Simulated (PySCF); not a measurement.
Intended: C2H7FSi2, singlet, geometry from GFN2-xTB, PBE0/6-31G (PySCF).

PySCF was given this input:
```python
from pyscf import gto, scf, dft

mol = gto.Mole()
mol.atom = '''
    Si    2.78829683   -0.02593205    0.13516085
    C     0.97804748   -0.50913762    0.32516765
    C    -0.06262537    0.19978673   -0.11127749
    Si   -1.86663289   -0.28360754    0.07881965
    F    -2.72460627    0.89126535   -0.61934547
    H     2.87936190    1.26568984   -0.54604998
    H     3.39542413    0.05980967    1.46646180
    H     3.47303392   -1.05963919   -0.64659413
    H     0.77547853   -1.44626272    0.83389859
    H     0.13866028    1.13722753   -0.62018322
    H    -2.22052043   -1.49019509   -0.65742283
    H    -2.31580946   -0.29835875    1.46493105
'''
mol.basis = '6-31g'
mol.verbose = 4
mol.build()

mf = dft.RKS(mol)
mf.xc = '25*HF + 0.75*PBE, PBE'
mf.kernel()
```

What the program printed (banner, timings and long lists left out):

```
cycle= 29 E= -2553.52020194377  delta_E= -4.1e-05  |g|= 0.00313  |ddm|= 0.0535
  HOMO = -21.0475196721241  LUMO = -11.4709766673519  gap/eV = 260.59101
cycle= 30 E= -2553.52020786295  delta_E= -5.92e-06  |g|= 0.0016  |ddm|= 0.0223
  HOMO = -21.047537779692  LUMO = -11.4710094282186  gap/eV = 260.59061
cycle= 31 E= -2553.52020839373  delta_E= -5.31e-07  |g|= 0.00137  |ddm|= 0.00418
  HOMO = -21.0475886988152  LUMO = -11.4710860249676  gap/eV = 260.58991
cycle= 32 E= -2553.52020900319  delta_E= -6.09e-07  |g|= 0.00094  |ddm|= 0.00344
  HOMO = -21.0476203329243  LUMO = -11.4711290988505  gap/eV = 260.58960
cycle= 33 E= -2553.52020928594  delta_E= -2.83e-07  |g|= 0.000925  |ddm|= 0.00204
  HOMO = -21.0476224048149  LUMO = -11.4711316617571  gap/eV = 260.58959
cycle= 34 E= -2553.52020928455  delta_E= 1.4e-09  |g|= 0.000944  |ddm|= 0.000102
  HOMO = -21.0476194141978  LUMO = -11.4711269787459  gap/eV = 260.58963
cycle= 35 E= -2553.52020930342  delta_E= -1.89e-08  |g|= 0.000935  |ddm|= 0.000174
  HOMO = -21.0476186740236  LUMO = -11.4711267167282  gap/eV = 260.58962
cycle= 36 E= -2553.52020931227  delta_E= -8.85e-09  |g|= 0.000909  |ddm|= 0.00016
  HOMO = -21.0476268283874  LUMO = -11.4711341882118  gap/eV = 260.58964
cycle= 37 E= -2553.52020951832  delta_E= -2.06e-07  |g|= 0.000549  |ddm|= 0.00287
  HOMO = -21.0476308587945  LUMO = -11.4711385650492  gap/eV = 260.58963
cycle= 38 E= -2553.52020956785  delta_E= -4.95e-08  |g|= 0.000487  |ddm|= 0.0015
  HOMO = -21.0476304148167  LUMO = -11.4711379724765  gap/eV = 260.58963
cycle= 39 E= -2553.52020959857  delta_E= -3.07e-08  |g|= 0.000395  |ddm|= 0.00105
  HOMO = -21.0476282776678  LUMO = -11.4711348606506  gap/eV = 260.58966
cycle= 40 E= -2553.52020959907  delta_E= -4.99e-10  |g|= 0.000406  |ddm|= 6.97e-05
  HOMO = -21.0476399315298  LUMO = -11.4711515498386  gap/eV = 260.58952
cycle= 41 E= -2553.52020960077  delta_E= -1.7e-09  |g|= 0.000372  |ddm|= 0.000219
  HOMO = -21.0476470726855  LUMO = -11.4711617513808  gap/eV = 260.58944
cycle= 42 E= -2553.52020960199  delta_E= -1.22e-09  |g|= 0.000372  |ddm|= 0.000113
  HOMO = -21.0476487945849  LUMO = -11.4711635092612  gap/eV = 260.58944
cycle= 43 E= -2553.52020960401  delta_E= -2.02e-09  |g|= 0.000388  |ddm|= 0.000185
  HOMO = -21.0476473664318  LUMO = -11.4711608880156  gap/eV = 260.58947
cycle= 44 E= -2553.52020960312  delta_E= 8.88e-10  |g|= 0.000409  |ddm|= 0.000226
  HOMO = -21.047646159813  LUMO = -11.4711599806211  gap/eV = 260.58946
cycle= 45 E= -2553.52020959957  delta_E= 3.56e-09  |g|= 0.000331  |ddm|= 6.42e-05
  HOMO = -21.0476470532484  LUMO = -11.4711606078698  gap/eV = 260.58947
cycle= 46 E= -2553.52020959709  delta_E= 2.48e-09  |g|= 0.000342  |ddm|= 0.000285
  HOMO = -21.0476445802577  LUMO = -11.4711570518262  gap/eV = 260.58950
cycle= 47 E= -2553.52020959843  delta_E= -1.34e-09  |g|= 0.000249  |ddm|= 0.000739
  HOMO = -21.0476447199726  LUMO = -11.4711563221576  gap/eV = 260.58952
cycle= 48 E= -2553.52020959408  delta_E= 4.35e-09  |g|= 0.000174  |ddm|= 0.000946
  HOMO = -21.0476452775547  LUMO = -11.4711572078042  gap/eV = 260.58951
cycle= 49 E= -2553.52020959006  delta_E= 4.03e-09  |g|= 0.000152  |ddm|= 0.000447
  HOMO = -21.0476451379658  LUMO = -11.4711570278231  gap/eV = 260.58951
cycle= 50 E= -2553.52020958886  delta_E= 1.2e-09  |g|= 0.000153  |ddm|= 0.000114
SCF not converged.
SCF energy = -2553.52020958886
```

Problem. Find the mistake and give the fix.

Solution. Exact exchange was typed in per cent. The run doesn't converge: `SCF not converged.`. Mend: '0.25*HF + 0.75*PBE, PBE'.
```diff
 mf = dft.RKS(mol)
-mf.xc = '25*HF + 0.75*PBE, PBE'
+mf.xc = 'pbe0'
 mf.kernel()
```
The mended run converges to -758.66735 Eh.
